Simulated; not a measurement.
Saddle point of CH8BFO, singlet (CH₅B ([BH2][CH3]) + H₂O + HF → BH₂F ([BH2][F]) + CH₄ + H₂O; bonds formed: B1–F6, C2–H7, H5–O8; bonds broken: B1–C2, H5–F6, H7–O8), PBE0-D4/def2-TZVP structure:

| atom | x (Å) | y (Å) | z (Å) |
| --- | --- | --- | --- |
| B1 | -1.0558 | -0.0416 | 0.1624 |
| C2 | 0.2327 | -1.1022 | -0.3208 |
| H3 | -1.2771 | 0.7818 | -0.7084 |
| H4 | -1.9668 | -0.8007 | 0.3659 |
| H5 | 0.5145 | 1.3457 | 0.9230 |
| F6 | -0.7192 | 0.6673 | 1.4130 |
| H7 | 0.7397 | 0.2534 | -0.1728 |
| O8 | 1.2264 | 1.2885 | 0.1980 |
| H9 | -0.3251 | -1.5970 | -1.1168 |
| H10 | 1.2264 | -0.9597 | -0.7879 |
| H11 | 0.4045 | -1.7942 | 0.5036 |
| H12 | 0.9999 | 1.9586 | -0.4591 |

Energies are electronic, without zero-point energy. Barriers and step energies count from the start structure reached by relaxing down the imaginary mode; all methods use the PBE0-D4 structures, on which another method's saddle can fall below an end. Computed with an electronic-structure code (basis: def2-TZVPP, with def2-QZVPP for the basis limit); correlated methods freeze the cores. B3LYP uses VWN-RPA correlation. Extrapolation: Hartree–Fock as exp(−7.88 √X), correlation as X^−2.97.

```tsv
method	barrier (eV)	step energy (eV)
SPW92	0.210	-0.254
PBE-D4	0.527	-0.769
BLYP-D4	?	-1.024
r2SCAN-D4	0.597	-0.856
B97M-V	0.774	-0.994
PBE0-D4	0.633	-0.832
B3LYP-D4	0.777	-1.041
r2SCAN0-D4	?	-0.890
BHLYP-D4	0.918	-1.127
CAM-B3LYP-D4	0.768	-0.982
wB97X-V	0.771	-0.975
wB97M-V	0.754	-0.935
B2PLYP	0.809	-1.063
PBE-QIDH	?	-0.900
RPA on PBE	0.824	-1.059
HF	1.335	-1.607
MP2	0.749	-0.974
CCSD	0.902	-1.085
CCSD(T)	0.817	-1.005
```

Task: Fill in the withheld barriers. (Judge from chemistry; the value comes from the calculation.)

Result: Computed: BLYP-D4 0.710; PBE-QIDH 0.717; r2SCAN0-D4 0.675 eV. Each is the energy of the saddle less that of the start structure, by the same method.

For comparison, the barrier by CCSD(T) at an estimated basis limit (MP2 extrapolated from triple and quadruple zeta, plus CCSD(T) − MP2 in triple zeta) is 0.805 eV.

No T1 diagnostic of these runs exceeds 0.011.

Labels in which every atom is bracketed show which atoms are joined, not bond orders.

For scale, one of the runs: CCSD(T)/def2-TZVPP, 236 basis functions, launched by `dft run in.yaml --threads 4 --pin off --events-out ev --progress --plain --max-ram 9574MiB`. Hardware: 4 CPU threads of an Arm Neoverse V2, shared host. Wall time 100 s; peak host memory 4.7 GiB.
